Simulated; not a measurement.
Isomers of C6H12MnN2O4 (sextet), relaxed with PBE-D4/def2-SVP; total energies from the program at ωB97X-V/def2-TZVP.

```tsv
isomer	description	energy (Eh)
A	cis-Mn(NH3)2(malonaldehydate)2 (C6H12MnN2O4)	-1797.32397
B	trans-Mn(NH3)2(malonaldehydate)2 (C₆H₁₂MnN₂O₄)	-1797.32502
```

Single mean-field runs in def2-TZVP are fitted with def2-universal-jkfit.

Task: Work out the relative energies (1 Eh = 2625.5 kJ/mol) and the Boltzmann populations at 500 K from electronic energies alone (R = 8.314 J/mol/K).

Result: ΔE: A 2.8, B 0.0 kJ/mol. RT = 4.16 kJ/mol. Factors exp(−ΔE/RT): A 0.51, B 1; sum 1.510. Populations: A 33.8 %, B 66.2 %. Zero-point energy, vibrational entropy and symmetry numbers are left out and can shift these; an error of 4 kJ/mol changes a ratio by a factor of 2.6. Over the other density-functional and correlated levels in def2 sets, the gap between B and A ranges from 2 to 5 kJ/mol.

Timing: of two timed runs behind this (wB97X-V/def2-TZVP single point; inputs of 25 atoms), the shorter took 11 s of wall time and the longer 13 s, on one NVIDIA H100 GPU, with 2 threads of AMD EPYC 7R13. The hosts and some GPUs were shared with other jobs. The program was a development build.
